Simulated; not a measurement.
Question: The mean radii <r> (bohr) of the occupied orbitals of an atom or ion are listed with their occupations. Calculated with a radial shooting solver on a logarithmic mesh with Libxc functionals: scalar-relativistic Kohn-Sham, BLYP, spin-polarised, spherical densities, finite nucleus; Fermi nuclear charge, rms radius of each element as measured or else 0.836 A^(1/3) + 0.57 fm.

orbital  occ.      <r>
1s up       1  0.01480
1s down     1  0.01480
2s up       1  0.06222
2s down     1  0.06222
2p up       3  0.05718
2p down     3  0.05718
3s up       1   0.1605
3s down     1   0.1604
3p up       3   0.1634
3p down     3   0.1634
3d up       5   0.1483
3d down     5   0.1483
4s up       1   0.3497
4s down     1   0.3497
4p up       3   0.3742
4p down     3   0.3742
4d up       5   0.3898
4d down     5   0.3896
4f up       7   0.3930
4f down     7   0.3922
5s up       1   0.7285
5s down     1   0.7260
5p up       3   0.8046
5p down     3   0.8029
5d up       4   0.9117

Name the element and its charge. Open shells, if any, are filled with parallel spins first.

Answer: Z = 87, francium, charge +15: Fr15+ in [Xe] 4f14 5d4. The 1s radius gives Z: for a bare nucleus <r> = (2 gamma + 1)/(2Z) with gamma = sqrt(1 - (Z/c)^2), 0.01463 bohr for Z = 87, and screening makes it slightly larger (0.01480 here). The occupations add up to 72, and the charge is Z minus that.

The calculation behind this took 0.22 s of wall time on one thread (processor not recorded).
